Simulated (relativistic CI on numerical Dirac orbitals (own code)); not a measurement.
**Th2+: computed level list**

These numbers are calculated, not measured: Dirac-Coulomb-Breit CI, orbitals from a KLI potential per configuration, a model potential for QED, valence Slater integrals scaled by 0.85, P86 correlation energy added to each configuration (own radial code, finite nucleus).

Configuration list (outside the closed core [Rn]): 5f.6d, 6d2, 7s2, 5f2, 5f.7p, 6d.7p, 7s.7p, 5f.6f, 6d.7d, 6d.5g, 5f.7d, 5f.6g, 5f.8s, 6d.8p, 6d.8s, 5f.8p. Levels of other configurations are missing.

The lowest level is 6d2 3F_2, with 84 % of that term; Hund's rules for 6d2 give 3F with J = 2, in agreement.

| No. | Configuration | Term | J | E (eV) | % | Next component (%) | Landé g | jj configuration (%) |
| --- | --- | --- | --- | --- | --- | --- | --- | --- |
| 1 | 6d2 | 3F | 2 | 0.0000 | 84 | 9 1D | 0.704 | 6d3/2^2 (86) |
| 2 | 5f.6d | 3H° | 4 | 0.3305 | 66 | 32 1G° | 0.873 | 5f5/2 6d3/2 (95) |
| 3 | 6d2 | 3F | 3 | 0.3402 | 94 | 5 5f2 3F | 1.083 | 6d3/2 6d5/2 (94) |
| 4 | 5f.6d | 3F° | 2 | 0.5336 | 85 | 13 1D° | 0.714 | 5f5/2 6d3/2 (85) |
| 5 | 6d2 | 3P | 0 | 0.6231 | 76 | 11 1S |  | 6d3/2^2 (78) |
| 6 | 6d2 | 3F | 4 | 0.6274 | 87 | 7 1G | 1.231 | 6d5/2^2 (52) |
| 7 | 5f.6d | 1G° | 4 | 0.6653 | 55 | 33 3H° | 0.961 | 5f5/2 6d5/2 (53) |
| 8 | 6d2 | 1D | 2 | 0.7486 | 45 | 37 3P | 1.177 | 6d3/2 6d5/2 (82) |
| 9 | 5f.6d | 3H° | 5 | 0.7816 | 100 |  | 1.033 | 5f5/2 6d5/2 (55) |
| 10 | 5f.6d | 3F° | 3 | 0.8286 | 99 | 1 1F° | 1.082 | 5f5/2 6d5/2 (54) |
| 11 | 6d2 | 3P | 1 | 0.8538 | 90 | 10 5f2 3P | 1.501 | 6d3/2 6d5/2 (90) |
| 12 | 5f.6d | 3F° | 4 | 1.1810 | 86 | 12 1G° | 1.215 | 5f7/2 6d5/2 (90) |
| 13 | 5f.6d | 3H° | 6 | 1.1901 | 100 |  | 1.167 | 5f7/2 6d5/2 (100) |
| 14 | 6d2 | 3P | 2 | 1.2193 | 52 | 35 1D | 1.285 | 6d5/2^2 (87) |
| 15 | 5f.6d | 1D° | 2 | 1.2643 | 75 | 14 3F° | 0.991 | 5f5/2 6d5/2 (49) |
| 16 | 5f.6d | 3G° | 3 | 1.2922 | 91 | 8 1F° | 0.774 | 5f5/2 6d3/2 (88) |
| 17 | 6d2 | 1G | 4 | 1.3091 | 80 | 10 5f2 1G | 1.019 | 6d3/2 6d5/2 (46) |
| 18 | 6d2 | 1S | 0 | 1.4877 | 41 | 39 7s2 1S |  | 6d5/2^2 (52) |
| 19 | 5f.6d | 3D° | 1 | 1.5664 | 86 | 6 1P° | 0.587 | 5f5/2 6d3/2 (72) |
| 20 | 5f.6d | 3G° | 4 | 1.6174 | 99 | 1 1G° | 1.050 | 5f7/2 6d3/2 (49) |
| 21 | 5f.6d | 3D° | 2 | 1.8108 | 89 | 5 3P° | 1.180 | 5f7/2 6d3/2 (60) |
| 22 | 5f.6d | 3D° | 3 | 1.8373 | 60 | 33 1F° | 1.189 | 5f7/2 6d3/2 (60) |
| 23 | 5f.6d | 3P° | 1 | 1.8871 | 85 | 8 3D° | 1.394 | 5f5/2 6d5/2 (80) |
| 24 | 5f.6d | 3P° | 0 | 1.8947 | 98 | 2 6d.7p 3P° |  | 5f5/2 6d5/2 (98) |
| 25 | 5f.6d | 3G° | 5 | 1.9245 | 99 | 1 1H° | 1.197 | 5f7/2 6d5/2 (73) |
| 26 | 5f.6d | 3P° | 2 | 2.1216 | 86 | 8 1D° | 1.447 | 5f7/2 6d5/2 (62) |
| 27 | 5f.6d | 1F° | 3 | 2.2705 | 58 | 38 3D° | 1.121 | 5f7/2 6d5/2 (95) |
| 28 | 5f2 | 3H | 4 | 2.9243 | 96 | 3 1G | 0.807 | 5f5/2^2 (87) |
| 29 | 5f.6d | 1P° | 1 | 2.9771 | 84 | 8 3P° | 1.015 | 5f7/2 6d5/2 (84) |
| 30 | 7s2 | 1S | 0 | 3.0112 | 56 | 26 6d2 1S |  | closed (56) |
| 31 | 5f.6d | 1H° | 5 | 3.1127 | 98 | 1 3G° | 1.002 | 5f7/2 6d3/2 (37) |
| 32 | 5f2 | 3H | 5 | 3.2259 | 100 |  | 1.033 | 5f5/2 5f7/2 (100) |
| 33 | 5f2 | 3F | 2 | 3.5290 | 91 | 5 6d2 3F | 0.678 | 5f5/2^2 (68) |
| 34 | 5f2 | 3H | 6 | 3.5394 | 98 | 1 1I | 1.165 | 5f7/2^2 (77) |
| 35 | 5f2 | 3F | 3 | 3.7342 | 95 | 5 6d2 3F | 1.083 | 5f5/2 5f7/2 (95) |
| 36 | 5f2 | 3F | 4 | 3.7690 | 51 | 39 1G | 1.130 | 5f5/2 5f7/2 (82) |
| 37 | 5f2 | 1G | 4 | 4.1672 | 47 | 43 3F | 1.112 | 5f7/2^2 (90) |
| 38 | 6d.7p | 3F° | 2 | 4.7121 | 70 | 25 1D° | 0.775 | 6d3/2 7p1/2 (98) |
| 39 | 5f.7p | 3G | 3 | 4.7312 | 64 | 26 1F | 0.848 | 5f5/2 7p1/2 (99) |
| 40 | 5f2 | 1I | 6 | 4.7373 | 99 | 1 3H | 1.002 | 5f5/2 5f7/2 (77) |
| 41 | 5f2 | 1D | 2 | 4.8135 | 73 | 13 3P | 1.060 | 5f5/2 5f7/2 (45) |
| 42 | 5f.7p | 3F | 2 | 4.8327 | 65 | 20 1D | 0.806 | 5f5/2 7p1/2 (94) |
| 43 | 6d.7p | 3D° | 1 | 5.0137 | 29 | 27 7s.7p 3P° | 1.049 | 6d3/2 7p1/2 (60) |
| 44 | 5f2 | 3P | 0 | 5.1409 | 88 | 10 6d2 3P |  | 5f5/2^2 (59) |
| 45 | 7s.7p | 3P° | 0 | 5.1544 | 91 | 9 6d.7p 3P° |  | 7s 7p1/2 (91) |
| 46 | 5f2 | 3P | 1 | 5.2224 | 89 | 10 6d2 3P | 1.501 | 5f5/2 5f7/2 (89) |
| 47 | 5f.7p | 3F | 3 | 5.2378 | 46 | 34 3D | 1.151 | 5f7/2 7p1/2 (95) |
| 48 | 5f.7p | 3G | 4 | 5.3157 | 47 | 36 3F | 1.113 | 5f7/2 7p1/2 (94) |
| 49 | 5f2 | 3P | 2 | 5.4127 | 76 | 13 1D | 1.426 | 5f7/2^2 (64) |
| 50 | 6d.7p | 3F° | 3 | 5.4964 | 81 | 14 3D° | 1.117 | 6d5/2 7p1/2 (78) |
| 51 | 6d.7p | 3D° | 2 | 5.5246 | 31 | 31 1D° | 1.168 | 6d5/2 7p1/2 (87) |
| 52 | 6d.7p | 3D° | 1 | 5.6248 | 54 | 42 7s.7p 3P° | 0.944 | 7s 7p1/2 (35) |
| 53 | 5f.7p | 3F | 3 | 5.6419 | 34 | 33 3G | 0.956 | 5f5/2 7p3/2 (97) |
| 54 | 5f.7p | 3D | 2 | 5.8144 | 51 | 31 3F | 0.980 | 5f5/2 7p3/2 (95) |
| 55 | 5f.7p | 3G | 4 | 5.8346 | 51 | 24 3F | 1.086 | 5f5/2 7p3/2 (87) |
| 56 | 6d.7p | 3D° | 2 | 5.8947 | 55 | 24 1D° | 1.027 | 6d3/2 7p3/2 (93) |
| 57 | 5f.7p | 3D | 1 | 5.9335 | 100 |  | 0.498 | 5f5/2 7p3/2 (100) |
| 58 | 6d.7p | 3D° | 3 | 6.2048 | 68 | 18 3F° | 1.246 | 6d3/2 7p3/2 (56) |
| 59 | 5f.7p | 3D | 3 | 6.2271 | 61 | 26 1F | 1.211 | 5f7/2 7p3/2 (95) |
| 60 | 5f.7p | 1G | 4 | 6.2355 | 58 | 39 3F | 1.099 | 5f7/2 7p3/2 (85) |
| 61 | 5f.7p | 3G | 5 | 6.2394 | 99 | 1 6d.7d 3G | 1.200 | 5f7/2 7p3/2 (99) |
| 62 | 7s.7p | 3P° | 1 | 6.3798 | 30 | 28 6d.7p 1P° | 1.165 | 6d3/2 7p3/2 (46) |
| 63 | 6d.7p | 3F° | 4 | 6.3860 | 99 |  | 1.250 | 6d5/2 7p3/2 (99) |
| 64 | 7s.7p | 3P° | 2 | 6.4383 | 45 | 32 6d.7p 3P° | 1.402 | 6d5/2 7p3/2 (50) |
| 65 | 5f.7p | 1D | 2 | 6.4822 | 62 | 34 3D | 1.048 | 5f7/2 7p3/2 (99) |
| 66 | 6d.7p | 3P° | 0 | 6.5020 | 89 | 9 7s.7p 3P° |  | 6d3/2 7p3/2 (89) |
| 67 | 6d.7p | 3P° | 1 | 6.6373 | 66 | 18 1P° | 1.336 | 6d5/2 7p3/2 (63) |
| 68 | 7s.7p | 3P° | 2 | 6.8204 | 53 | 38 6d.7p 3P° | 1.464 | 7s 7p3/2 (53) |
| 69 | 6d.7p | 1F° | 3 | 6.9406 | 82 | 16 3D° | 1.055 | 6d5/2 7p3/2 (64) |
| 70 | 5f2 | 1S | 0 | 7.8816 | 71 | 20 6d2 1S |  | 5f7/2^2 (51) |

Energies count from the lowest computed level; ° marks odd parity. Filled j subshells are mostly left out of the jj labels.

The mean weight of the leading LS term, summed over parents, in these 70 levels is 74 %, and that of the leading jj configuration (from the same eigenvectors) 76 %.

For a near-neutral ion this model can misplace configurations by up to about 10,000 cm⁻¹ (more where the count of f electrons changes) and terms by 10 to 25 % of their spread. Rates follow the energies as ν³ (E1, M1) or ν⁵ (E2), so they and the lifetimes can be off by large factors. The fine structure of a lone outer electron comes out too small, for d and f at times inverted, and misplaced configurations move strength between like terms. 48 of the 69 excited levels that our extract of the measured tables holds in this range could be paired (the sources list more); they are missed by 3039 cm⁻¹ on average and 9660 at most, and levels without a partner can miss by more. Some levels of the ground configuration have no partner and can miss by 10 % or more. The computed lowest level isn't the tabulated ground level, which NIST ASD gives as 5f 6d 3H°4.

Landé's interval rule says that E(J) − E(J−1) = AJ with one A. For the ground term the intervals give A = 914.6, 579.1 cm⁻¹ for J = 3, 4; the multiplet is regular.

LS names give the leading component of a level, which can be under half, so a name can repeat, a term be missing and a line seem to break the LS rules.

Run time: the calculation behind this took 2.4 s (wall time) on one thread (processor not recorded).
